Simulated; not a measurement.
Problem. Neutral curium, 96 electrons, occupied as [Rn] 5f7 6d1 7s2. All-electron calculation, scalar-relativistic Kohn-Sham, LDA (Slater exchange, Perdew-Wang correlation), spin-polarised, spherical densities, finite nucleus; open shells are filled with parallel spins first (spin-orbit coupling, left out, can overturn this in heavy ions); Fermi nuclear charge, rms radius 5.8153 fm. Program: a radial shooting solver on a logarithmic mesh with Libxc functionals. Some entries of the table are withheld. Estimate them.

| orbital | occ. | eigenvalue (eV) | r(max) (bohr) | <r^2> (bohr^2) |
|---|---|---|---|---|
| 1s down | 1 | -128608.3 | 0.007518 | 0.0002320 |
| 1s up | 1 | -128608.3 | 0.007518 | 0.0002320 |
| 2s up | 1 | -24452.65 | 0.04522 | 0.003445 |
| 2s down | 1 | -24452.59 | 0.04522 | 0.003445 |
| 2p up | 3 | -20020.96 | 0.03910 | 0.003150 |
| 2p down | 3 | -20020.90 | 0.03910 | 0.003150 |
| 3s up | 1 | -6261.294 | 0.1283 | 0.02208 |
| 3s down | 1 | -6260.485 | 0.1283 | 0.02207 |
| 3p up | 3 | -5043.152 | 0.1321 | 0.02406 |
| 3p down | 3 | -5042.312 | 0.1321 | 0.02406 |
| 3d up | 5 | -4050.053 | 0.1082 | 0.02010 |
| 3d down | 5 | -4049.368 | 0.1082 | 0.02010 |
| 4s up | 1 | -1636.473 | 0.2850 | 0.1009 |
| 4s down | 1 | -1635.867 | 0.2851 | 0.1009 |
| 4p up | 3 | -1238.970 | 0.3067 | 0.1191 |
| 4p down | 3 | -1238.407 | 0.3067 | 0.1191 |
| 4d up | 5 | -861.6939 | 0.3093 | 0.1293 |
| 4d down | 5 | -861.0734 | 0.3093 | 0.1292 |
| 4f up | 7 | -470.4226 | 0.2660 | 0.1251 |
| 4f down | 7 | -469.5612 | 0.2661 | 0.1249 |
| 5s up | 1 | -374.1714 | 0.5853 | 0.4209 |
| 5s down | 1 | -371.5015 | 0.5845 | 0.4190 |
| 5p up | 3 | -248.3661 | 0.6527 | 0.5389 |
| 5p down | 3 | -245.0415 | 0.6513 | 0.5361 |
| 5d up | 5 | -122.2400 | 0.7324 | 0.7366 |
| 5d down | 5 | -118.3560 | 0.7301 | 0.7331 |
| 6s up | 1 | -57.3673 | 1.230 | 2.007 |
| 6s down | 1 | -53.6401 | 1.233 | 2.044 |
| 6p up | 3 | -27.0992 | 1.478 | 3.152 |
| 6p down | 3 | -24.2067 | 1.492 | 3.285 |
| 5f up | 7 | -8.2183 | 0.9196 | 1.825 |
| 7s up | 1 | -4.9511 | 3.174 | 15.76 |
| 5f down | 0 | -4.3832 | 0.9185 | 2.042 |
| 7s down | 1 | -4.2169 | 3.312 | 17.58 |
| 6d up | 1 | (1) | (2) | 11.14 |
| 6d down | 0 | (3) | (4) | 15.33 |
| 7p up | 0 | -1.2790 | 4.666 | (5) |
| 7p down | 0 | -1.0081 | 4.993 | (6) |

Solution. 
(1) 6d up eigenvalue (eV): -2.6058
(2) 6d up r(max) (bohr): 2.213
(3) 6d down eigenvalue (eV): -1.4396
(4) 6d down r(max) (bohr): 2.372
(5) 7p up <r^2> (bohr^2): 37.08
(6) 7p down <r^2> (bohr^2): 43.07

Cost: the run behind this took 0.37 s of wall time on one thread of Intel Xeon Platinum 8375C. The host was shared with other jobs, which can slow a run.
